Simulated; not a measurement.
Values are calculated unless marked as measured or tabulated.
All-electron atom: the bohrium ion Bh+ in [Rn] 5f14 6d5 7s1 (not the ground configuration).

Level of theory: scalar-relativistic Kohn-Sham, PBE, spin-unpolarised, spherical densities, point nucleus (a radial shooting solver on a logarithmic mesh with Libxc functionals).

Energy parts (hartree):
total: -41568.7605
kinetic: 53655.2913
electron-nucleus: -109575.1450
Hartree: 14977.2855
exchange-correlation: -626.1923

Orbitals (lengths in bohr, moments of r in powers of bohr):
| orbital | occ. | eigenvalue (hartree) | <r^4> | <r^2> |
|---|---|---|---|---|
| 1s | 2 | -6276.895 | 8.163e-08 | 0.0001632 |
| 2s | 2 | -1249.971 | 0.00001027 | 0.002391 |
| 2p | 6 | -963.3346 | 0.00001161 | 0.002397 |
| 3s | 2 | -330.5195 | 0.0003642 | 0.01549 |
| 3p | 6 | -253.6267 | 0.0005121 | 0.01808 |
| 3d | 10 | -203.4062 | 0.0004077 | 0.01533 |
| 4s | 2 | -91.92893 | 0.006890 | 0.06955 |
| 4p | 6 | -67.05525 | 0.01077 | 0.08631 |
| 4d | 10 | -47.91947 | 0.01312 | 0.09308 |
| 4f | 14 | -29.47360 | 0.01240 | 0.08548 |
| 5s | 2 | -22.76790 | 0.1044 | 0.2742 |
| 5p | 6 | -14.63653 | 0.1872 | 0.3642 |
| 5d | 10 | -7.84300 | 0.3376 | 0.4776 |
| 5f | 14 | -1.61904 | 1.206 | 0.8145 |
| 6s | 2 | -3.90318 | 2.139 | 1.227 |
| 6p | 6 | -1.89714 | 5.877 | 1.989 |
| 6d | 5 | -0.43946 | 47.39 | 5.139 |
| 7s | 1 | -0.52904 | 104.6 | 8.330 |

The highest occupied level is 6d at -11.958 eV. The density falls to 0.001 e/bohr^3 at r = 4.33 bohr. Summed over all electrons, <r^2> = 70.43 bohr^2, which gives a Langevin (diamagnetic) susceptibility term of -55.8 x 10^-6 cm^3/mol.

Cost: the calculation behind this took 0.29 s on one thread (processor not recorded).
